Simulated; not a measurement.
U I, configuration [Rn] 5f3 6d1 7s1 7d1 (not the ground configuration). Calculated with a radial shooting solver on a logarithmic mesh with Libxc functionals: Dirac Kohn-Sham, PBE, spin-unpolarised, spherical densities, point nucleus; open shells fill j = l - 1/2 first.

Normalised radial functions P(r) = r R(r) (large component), r in bohr:

```
   r/bohr * 7s1/2, o 6d3/2 (the largest magnitude, 0.628, reaches the edge; | marks zero, & curves that meet)
 0.001571                             o*
 0.002663                             o *
 0.004552                             o *
 0.007718                             o *
  0.01309                             o*
  0.02219                           * |o
  0.03762                          *  |  o
  0.06379                             *    o
   0.1082                             |   *o
   0.1848                         o * |
   0.3134                      o   *  |
   0.5314                             |       *o
    0.901                      *      |      o
    1.528          o           *      |
     2.59  o                          |                    *
    4.392               o             |                    *
    7.507                          o  |    *
    12.73                             &
    21.58                             &
    36.59                             &
```

7s1/2: eigenvalue -6.647 eV, 6 radial nodes at r = 0.0154, 0.0633, 0.163, 0.356, 0.759, 1.75 bohr, <r> = 3.82 bohr, 90 % of the charge inside 5.52 bohr. 6d3/2: eigenvalue -5.499 eV, 3 radial nodes at r = 0.152, 0.408, 1.05 bohr, <r> = 2.92 bohr, 90 % of the charge inside 4.49 bohr.

Cost: the calculation behind this took 0.24 s on one thread of Intel Xeon Platinum 8559C. The host was shared with other jobs.
